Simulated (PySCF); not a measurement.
PySCF input (TPSS/def2-TZVPD):

```python
from pyscf import gto, scf, dft

mol = gto.M(
    atom='''
    B     0.03154051    0.00000000   -0.86289106
    N    -0.04724772    0.00000000    0.41798935
    H     0.17303150    0.00000000    1.38852984
    ''',
    basis='def2-tzvpd',
    charge=-1,
    spin=0,
    verbose=4,
)

mf = dft.RKS(mol, xc='tpss').density_fit(auxbasis='def2-universal-jkfit')
mf.grids.level = 3
mf.conv_tol = 1e-9
mf.max_cycle = 100
mf.max_memory = 1500
mf.kernel()
if not mf.converged:
    mf = mf.newton()
    mf.kernel(mf.make_rdm1())
mf.analyze()
```

End of the output:

```
Extra cycle  E= -80.2231462522428  delta_E= 1.67e-11  |g|= 8.18e-06  |ddm|= 2.72e-05
converged SCF energy = -80.2231462522428
**** SCF Summaries ****
Total Energy =                         -80.223146252242785
Nuclear Repulsion Energy =              19.327374387656349
One-electron Energy =                 -149.271377535475665
Two-electron Energy =                   49.720856895576524
Two-electron Coulomb Energy =           61.198096807753849
DFT Exchange-Correlation Energy =      -11.477239912177325
HOMO-LUMO gap [eV] =                     3.096911669098886
**** MO energy ****
MO #1   energy= -13.8388941915858  occ= 2
MO #2   energy= -6.33840731039218  occ= 2
MO #3   energy= -0.527845843634436 occ= 2
MO #4   energy= -0.259368471061737 occ= 2
MO #5   energy= -0.0269209559898236 occ= 2
MO #6   energy= -0.02464715189867  occ= 2
MO #7   energy= 0.0383431498925724 occ= 2
MO #8   energy= 0.152152555515009  occ= 0
MO #9   energy= 0.176517582873418  occ= 0
MO #10  energy= 0.210603767065831  occ= 0
MO #11  energy= 0.214443380432245  occ= 0
MO #12  energy= 0.256096685837441  occ= 0
MO #13  energy= 0.273146601101057  occ= 0
MO #14  energy= 0.274268637228052  occ= 0
MO #15  energy= 0.287599493490926  occ= 0
MO #16  energy= 0.287762436092888  occ= 0
MO #17  energy= 0.325847487635617  occ= 0
MO #18  energy= 0.338368436668659  occ= 0
MO #19  energy= 0.343217001243903  occ= 0
MO #20  energy= 0.374538660344264  occ= 0
MO #21  energy= 0.377625632624578  occ= 0
MO #22  energy= 0.382564840535429  occ= 0
MO #23  energy= 0.39989000326262   occ= 0
MO #24  energy= 0.459961642842956  occ= 0
MO #25  energy= 0.54478914598797   occ= 0
MO #26  energy= 0.545040202539292  occ= 0
MO #27  energy= 0.587281112878077  occ= 0
MO #28  energy= 0.679977751555855  occ= 0
MO #29  energy= 0.700136832062644  occ= 0
MO #30  energy= 0.703219536339621  occ= 0
MO #31  energy= 0.751415021155178  occ= 0
MO #32  energy= 0.753976386316639  occ= 0
MO #33  energy= 0.774588387583168  occ= 0
MO #34  energy= 0.781448814198777  occ= 0
MO #35  energy= 0.820602982264628  occ= 0
MO #36  energy= 0.888565919195127  occ= 0
MO #37  energy= 0.889355566345909  occ= 0
MO #38  energy= 1.00897540549693   occ= 0
MO #39  energy= 1.06811332208462   occ= 0
MO #40  energy= 1.12674136747158   occ= 0
MO #41  energy= 1.18472584992673   occ= 0
MO #42  energy= 1.34969037487241   occ= 0
MO #43  energy= 1.3931508308624    occ= 0
MO #44  energy= 1.50700996466785   occ= 0
MO #45  energy= 1.50792731345523   occ= 0
MO #46  energy= 1.57070175681939   occ= 0
MO #47  energy= 1.58271263404696   occ= 0
MO #48  energy= 1.66222655347701   occ= 0
MO #49  energy= 1.94277880884586   occ= 0
MO #50  energy= 1.97936628506122   occ= 0
MO #51  energy= 1.97966420211323   occ= 0
MO #52  energy= 2.08262333123037   occ= 0
MO #53  energy= 2.13346382125032   occ= 0
MO #54  energy= 2.17131985401021   occ= 0
MO #55  energy= 2.18123669463703   occ= 0
MO #56  energy= 2.23851961041607   occ= 0
MO #57  energy= 2.24386616459014   occ= 0
MO #58  energy= 2.33227388161477   occ= 0
MO #59  energy= 2.40359542238472   occ= 0
MO #60  energy= 2.41011091575094   occ= 0
MO #61  energy= 2.48833478570143   occ= 0
MO #62  energy= 2.49544164647149   occ= 0
MO #63  energy= 2.54816578564695   occ= 0
MO #64  energy= 2.99254956073136   occ= 0
MO #65  energy= 3.05480340859328   occ= 0
MO #66  energy= 3.07546405212728   occ= 0
MO #67  energy= 3.16388768207796   occ= 0
MO #68  energy= 3.47142072022742   occ= 0
MO #69  energy= 4.17523861477489   occ= 0
MO #70  energy= 4.18453241026205   occ= 0
MO #71  energy= 4.19979851096977   occ= 0
MO #72  energy= 4.53037823865268   occ= 0
MO #73  energy= 4.55313374968706   occ= 0
MO #74  energy= 4.90586253726585   occ= 0
MO #75  energy= 4.90782787781882   occ= 0
MO #76  energy= 4.98325692408038   occ= 0
MO #77  energy= 5.01948028590881   occ= 0
MO #78  energy= 5.17268504159174   occ= 0
MO #79  energy= 5.28585091028982   occ= 0
MO #80  energy= 5.44190053983179   occ= 0
MO #81  energy= 6.27850763226499   occ= 0
MO #82  energy= 14.1613708392604   occ= 0
MO #83  energy= 32.2920364951106   occ= 0
 ** Mulliken pop on meta-lowdin orthogonal AOs  **
 ** Mulliken pop  **
pop of  0 B 1s            1.99982
pop of  0 B 2s            1.49263
pop of  0 B 3s            0.07071
pop of  0 B 4s            0.00851
pop of  0 B 5s            0.01351
pop of  0 B 6s            0.01092
pop of  0 B 2px           0.49357
pop of  0 B 2py           0.51402
pop of  0 B 2pz           0.99332
pop of  0 B 3px           0.00135
pop of  0 B 3py           0.00124
pop of  0 B 3pz           0.01782
pop of  0 B 4px           0.00280
pop of  0 B 4py           0.00291
pop of  0 B 4pz           0.00894
pop of  0 B 3dxy          0.00001
pop of  0 B 3dyz          0.00390
pop of  0 B 3dz^2         0.00439
pop of  0 B 3dxz          0.00378
pop of  0 B 3dx2-y2       0.00001
pop of  0 B 4dxy          0.00000
pop of  0 B 4dyz          0.00011
pop of  0 B 4dz^2         0.00030
pop of  0 B 4dxz          0.00011
pop of  0 B 4dx2-y2       0.00000
pop of  0 B 5dxy          0.00000
pop of  0 B 5dyz          0.00224
pop of  0 B 5dz^2         0.00061
pop of  0 B 5dxz          0.00223
pop of  0 B 5dx2-y2       0.00000
pop of  0 B 4f-3          0.00000
pop of  0 B 4f-2          0.00000
pop of  0 B 4f-1          0.00003
pop of  0 B 4f+0          0.00028
pop of  0 B 4f+1          0.00005
pop of  0 B 4f+2          0.00000
pop of  0 B 4f+3          0.00000
pop of  1 N 1s            1.99994
pop of  1 N 2s            1.28109
pop of  1 N 3s            0.00567
pop of  1 N 4s            0.00819
pop of  1 N 5s            0.01218
pop of  1 N 6s            0.00473
pop of  1 N 2px           1.46021
pop of  1 N 2py           1.45845
pop of  1 N 2pz           1.26728
pop of  1 N 3px           0.00593
pop of  1 N 3py           0.00583
pop of  1 N 3pz           0.00175
pop of  1 N 4px           0.00039
pop of  1 N 4py           0.00037
pop of  1 N 4pz           0.00018
pop of  1 N 3dxy          0.00010
pop of  1 N 3dyz          0.00012
pop of  1 N 3dz^2         0.00648
pop of  1 N 3dxz          0.00044
pop of  1 N 3dx2-y2       0.00011
pop of  1 N 4dxy          0.00001
pop of  1 N 4dyz          0.00118
pop of  1 N 4dz^2         0.00206
pop of  1 N 4dxz          0.00115
pop of  1 N 4dx2-y2       0.00001
pop of  1 N 5dxy          0.00000
pop of  1 N 5dyz          0.00155
pop of  1 N 5dz^2         0.00078
pop of  1 N 5dxz          0.00158
pop of  1 N 5dx2-y2       0.00000
pop of  1 N 4f-3          0.00000
pop of  1 N 4f-2          0.00000
pop of  1 N 4f-1          0.00049
pop of  1 N 4f+0          0.00182
pop of  1 N 4f+1          0.00069
pop of  1 N 4f+2          0.00001
pop of  1 N 4f+3          0.00000
pop of  2 H 1s            0.78852
pop of  2 H 2s            0.01033
pop of  2 H 3s            0.00439
pop of  2 H 2px           0.00501
pop of  2 H 2py           0.00507
pop of  2 H 2pz           0.00047
pop of  2 H 3px           0.00240
pop of  2 H 3py           0.00235
pop of  2 H 3pz           0.00053
 ** Mulliken atomic charges  **
charge of    0B =     -0.65013
charge of    1N =     -0.53080
charge of    2H =      0.18093

WARN: System has nonzero charge -1; the dipole moment is origin-dependent.
Location of origin: [0. 0. 0.]

Dipole moment(X, Y, Z, Debye):  0.29049, -0.00000,  5.07581
```
